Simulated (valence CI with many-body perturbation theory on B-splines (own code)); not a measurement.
Missing levels of Rg¹⁰⁵⁺

Calculated by valence CI with perturbative core correlation (CI+MBPT): four valence electrons over a frozen Dirac-Fock core [He], radial functions for each j: 11 s, 11 p, 10 d, 8 f, 5 g, 2 h, with the one-electron correlation potential Σ1, the two-electron term Σ2, the three-electron term Σ3, Breit, model QED; selected CI, second order for the rest, scaled by the run's own slope (own B-spline code, finite nucleus).

No measured spectrum was set against this ion. As an estimate, large intervals hold to a few tenths of a per cent, small ones and those within an open d or f shell to about a per cent. Among the levels kept, up to 1600 cm⁻¹ of a level comes from second order outside the variational space, and about a tenth of that is noise between levels of different J, which matters for small intervals. The start configuration was taken from a lighter ion of the sequence.

```tsv
Level	E (× 10³ cm⁻¹)
(2s^2 2p1/2^2) J=0	0.00
(2s^2 2p1/2 2p3/2) J=1	?
(2s^2 2p1/2 2p3/2) J=2	?
(2s 2p1/2^2 2p3/2) J=2	90439
(2s 2p1/2^2 2p3/2) J=1	91761
(2s^2 2p3/2^2) J=2	?
(2s^2 2p3/2^2) J=0	?
(2s 2p1/2 2p3/2^2) J=2 [a]	176330
(2s 2p1/2 2p3/2^2) J=3	176620
(2s 2p1/2 2p3/2^2) J=0	177890
(2s 2p1/2 2p3/2^2) J=2 [b]	178150
(2s 2p1/2 2p3/2^2) J=1 [a]	?
(2s 2p1/2 2p3/2^2) J=1 [b]	178210
(2p1/2^2 2p3/2^2) J=2	?
(2p1/2^2 2p3/2^2) J=0	183820
(2s^2 2p1/2 3s) J=0	239530
(2s^2 2p1/2 3s) J=1	239540
(2s^2 2p1/2 3p1/2) J=1	240680
(2s^2 2p1/2 3p1/2) J=0	241650
(2s 2p1/2^2 3s) J=1	243720
```

Levels are named by their leading jj configuration (3d3/2^4 stands for four electrons in 3d with j = 3/2), which in mixed levels can hold well under half, so a name can repeat and another be missing. Letters in brackets count levels of one name in rising energy.

Problem. The levels stand in rising order. What does the calculation give for the missing energies?

Solution. (2s^2 2p1/2 2p3/2) J=1 86020; (2s^2 2p1/2 2p3/2) J=2 86094; (2s^2 2p3/2^2) J=2 173130; (2s^2 2p3/2^2) J=0 174090; (2s 2p1/2 2p3/2^2) J=1 [a] 178180; (2p1/2^2 2p3/2^2) J=2 182850.

Time and hardware: the calculation behind this needed 1.9 min on one thread of Arm Neoverse V1. The host was shared with other jobs.
